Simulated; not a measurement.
Results of a calculation; reference values are marked as such.
Task: Cm I, 96 electrons, occupied as [Rn] 5f7 6d1 7s2. Level of theory: Dirac Kohn-Sham, LDA (Slater exchange, Perdew-Wang correlation), spin-unpolarised, spherical densities, finite nucleus; open shells are shared between the two j in proportion to 2j + 1; Fermi nuclear charge, rms radius 5.8153 fm (a radial shooting solver on a logarithmic mesh with Libxc functionals).

Spin-orbit splittings of the eigenvalues, e(l+1/2) - e(l-1/2), with zeta = 2 splitting/(2l+1) and mean radii in bohr:

shell  occ.  splitting (eV)  zeta (eV)  <r> j=l-1/2  <r> j=l+1/2
2p        6            4734       3156      0.04256      0.05334
3p        6            1103      735.2       0.1293       0.1486
3d       10           218.4      87.36       0.1278       0.1334
4p        6           294.0      196.0       0.2962       0.3340
4d       10           53.29      21.31       0.3288       0.3399
4f       14           14.39      4.112       0.3251       0.3304
5p        6           73.71      49.14       0.6346       0.7147
5d       10           11.01      4.404       0.7893       0.8171
5f        7           1.399     0.3998        1.215        1.257
6p        6           11.95      7.965        1.501        1.760
6d        1               ?          ?        3.014        3.284
7p        0          0.6967     0.4644        5.074        6.110

Estimate the 6d splitting.

Result: 0.5824 eV (zeta = 0.2330 eV).

Cost: the calculation behind this took 0.26 s of wall time on one thread (processor not recorded).
